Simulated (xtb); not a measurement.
1,2-dichlorocyclobutene (C4H4Cl2), SMILES ClC1=C(Cl)CC1. All values are semi-empirical tight-binding results from xtb (GFN2-xTB unless named), good for trends rather than for accurate numbers. Geometry: GFN2-xTB.

Optimised geometry:

Bonds (Å): Cl1–C2 1.700, C2–C3 1.335, C2–C6 1.508, C3–Cl4 1.700, C3–C5 1.508, C5–C6 1.550, C5–H7 1.087, C5–H8 1.087, C6–H9 1.087, C6–H10 1.087. Angles (°): Cl1–C2–C3 135.2, Cl1–C2–C6 130.7, C3–C2–C6 94.1, C2–C3–Cl4 135.2, C2–C3–C5 94.1, Cl4–C3–C5 130.7, C3–C5–C6 85.9, C3–C5–H7 114.8, C3–C5–H8 114.8, C6–C5–H7 115.0, C6–C5–H8 115.0, H7–C5–H8 109.8, C2–C6–C5 85.9, C2–C6–H9 114.8, C2–C6–H10 114.8, C5–C6–H9 115.0, C5–C6–H10 115.0, H9–C6–H10 109.8.

| Item | Result |
|---|---|
| point group as xtb finds it | C2v |
| orbital gap | 4.24 eV |
| dipole moment | 2.33 D |
| zero-point energy | 42.2 kcal/mol |
| G − E(el) at 298.15 K (modified RRHO) | 23.3 kcal/mol |
| static polarisability (D4 model) | 70.1 bohr³ |
| solvation energy, GFN2-xTB/ALPB(water) | -3.0 kcal/mol |
| solvation energy, GFN2-xTB/ALPB(thf) | -7.0 kcal/mol |

Computed atomic charges and the Wiberg bond orders between heavy atoms:
charges (e) Cl1 -0.14, C2 0.07, C3 0.07, Cl4 -0.14, C5 -0.07, C6 -0.07, H7 0.07, H8 0.07, H9 0.07, H10 0.07. Bond orders Cl1–C2 1.00, C2–C3 1.75, C3–Cl4 1.00, C3–C5 1.00, C2–C6 1.00, C5–C6 0.98.
